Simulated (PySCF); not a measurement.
## CH8ClO2Si3: g tensor and hyperfine couplings

CH8ClO2Si3 (doublet state).
Cartesian coordinates in Å at the GFN2-xTB level; atoms count from 1:
```xyz
15
CH8ClO2Si3 angstrom
Si    -2.8788    0.6376   -0.8156
O     -1.6962    0.5816    0.2911
Si    -0.3372   -0.0148    0.9101
O      0.4872   -0.6046   -0.3461
C      1.7580   -1.2132   -0.3577
Si     3.0808    0.1331   -0.6656
Cl     2.7746    0.9954   -2.4611
H     -3.6800   -0.5792   -0.6778
H     -3.6175    1.8415   -0.4435
H     -2.2926    0.7312   -2.1507
H      0.3312    1.1222    1.5405
H     -0.6668   -1.0814    1.8523
H      1.9323   -1.7418    0.5825
H      1.7498   -1.9555   -1.1614
H      3.0509    1.1559    0.3757
```

The hyperfine couplings belong to this conformer and change with its torsions.

As a line formula: `[SiH](CO[SiH2]O[SiH3])Cl` [radical].

Level of theory: UKS B3LYP, pcH-1 on C Cl H O Si, non-relativistic, mean-field spin-orbit, GIAO in PySCF. Isolated species at its GFN2-xTB geometry (one conformer only). Couplings are sensitive to structure, and on GFN2-xTB geometries they can be far from those on DFT ones, by a factor of two or more for some ions and for spin on atoms past the first row. Stability of the SCF solution: not tested.

| Property | Result |
| --- | --- |
| g1, g2, g3 | 2.00215, 2.00459, 2.00811 |
| g_iso | 2.00495 |
| Form of g | rhombic: the two nearest values differ by 41 % of g3 − g1 |
| ⟨S²⟩ | 0.7514 (exact 0.7500) |
| HOMO–LUMO gap, α and β orbitals | 5.89, 4.75 eV |

Hyperfine couplings atom by atom, in MHz; T1 to T3 are the principal values of the dipolar part; ρ(0) is the spin density at the nucleus:

| atom | isotope | a_iso | of which spin–orbit | T1 | T2 | T3 | Mulliken spin population | ρ(0) (bohr⁻³) |
| --- | --- | --- | --- | --- | --- | --- | --- | --- |
| Si1 | 29Si | 0.0 | 0.0 | -0.1 | 0.1 | 0.1 | 0.00 | 0.0001 |
| O2 | 17O | -0.1 | 0.0 | -0.6 | 0.2 | 0.4 | 0.00 | 0.0002 |
| Si3 | 29Si | 0.6 | 0.0 | -1.2 | 0.4 | 0.9 | 0.00 | -0.0006 |
| O4 | 17O | -22.5 | 0.0 | -15.6 | 7.4 | 8.2 | 0.03 | 0.0371 |
| C5 | 13C | 69.2 | 0.0 | -5.4 | -5.0 | 10.3 | 0.03 | 0.0615 |
| Si6 | 29Si | -519.4 | 0.7 | -164.0 | 81.5 | 82.5 | 0.85 | 0.5852 |
| Cl7 | 35Cl | 16.9 | 0.3 | -19.5 | -18.1 | 37.5 | 0.06 | 0.0377 |
| H8 | 1H | 0.0 | 0.0 | -0.3 | -0.2 | 0.5 | 0.00 | 0.0000 |
| H9 | 1H | 0.0 | 0.0 | -0.2 | -0.2 | 0.4 | 0.00 | 0.0000 |
| H10 | 1H | 0.0 | 0.0 | -0.4 | -0.4 | 0.8 | 0.00 | 0.0000 |
| H11 | 1H | -0.9 | 0.0 | -1.4 | -0.9 | 2.3 | 0.00 | -0.0002 |
| H12 | 1H | 0.5 | 0.0 | -0.8 | -0.6 | 1.4 | 0.00 | 0.0001 |
| H13 | 1H | -4.1 | 0.0 | -4.3 | -2.3 | 6.6 | 0.00 | -0.0009 |
| H14 | 1H | -5.5 | 0.0 | -4.4 | -2.4 | 6.7 | 0.00 | -0.0012 |
| H15 | 1H | 79.1 | 0.0 | -8.6 | 0.4 | 8.2 | 0.03 | 0.0177 |

Largest spin populations (Mulliken): Si6 (+0.85) and Cl7 (+0.06). Si6 is the only atom above +0.15. The angles at Si6 add up to 330.6°, so it is pyramidal.

Under fast tumbling the dipolar parts average out, and these isotropic splittings remain: 1 × 1H (H15, I = 1/2, 2 lines) with 2.82 mT, 1 × 35Cl (Cl7, I = 3/2, 4 lines) with 0.60 mT and 2 × 1H (H13/H14, I = 1/2, 3 lines) with 0.17 mT.

Nuclei that the bonding pattern makes equivalent are averaged, as if the motion that swaps them (rotation, inversion, ring flip) were fast.

Main isotope only: 35Cl (natural samples also hold 24 % 37Cl, magnetic too, which adds its own pattern).

The 13C coupling of C5 (69.2 MHz) shows only in satellite lines or after enrichment, since that isotope makes up about 1.07 % of natural carbon.

The 29Si coupling of Si6 (-519.4 MHz) shows only in satellite lines or after enrichment, since that isotope makes up about 4.7 % of natural silicon.

Cost: the PySCF run behind this (15 atoms in its input) took 2.1 min of wall time on one thread of Arm Neoverse V2, with a peak memory of 1.1 GiB. The host was shared, so the time is rough.
